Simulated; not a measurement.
Basis-set series for C₃H₉ClMoO₃S, SMILES `C[O][Mo](=[S])([Cl])([O]C)[O]C`. Charge 0, multiplicity 1. Mo: def2 effective core potential. All single points use the PBE0-D4/def2-TZVP geometry. It is one conformer, not always the lowest.

| functional | basis | functions | energy (Eh) | HOMO (eV) | LUMO (eV) |
| --- | --- | --- | --- | --- | --- |
| PBE0-D4 | def2-SVP | 196 | -1270.94104 | -7.79 | -3.23 |
| PBE0-D4 | def2-TZVPP | 452 | -1271.65949 | -7.82 | -3.25 |
| ωB97M-V | def2-SVP | 196 | -1271.31777 | -9.92 | -1.20 |
| ωB97M-V | def2-TZVPP | 452 | -1272.04724 | -9.98 | -1.24 |

Q: Give the rows for def2-QZVPP. (Estimate.)

A: the program gave:
```csv
functional,basis,functions,energy (Eh),HOMO (eV),LUMO (eV)
PBE0-D4,def2-QZVPP,833,-1271.70860,-7.83,-3.25
ωB97M-V,def2-QZVPP,833,-1272.09451,-10.00,-1.26
```

Wall time of a run on this molecule: PBE0-D4/def2-TZVP relaxation, 39 s. It ran on one NVIDIA H100 GPU, with 4 threads of AMD EPYC 7R13. Shared host and GPU; development build.
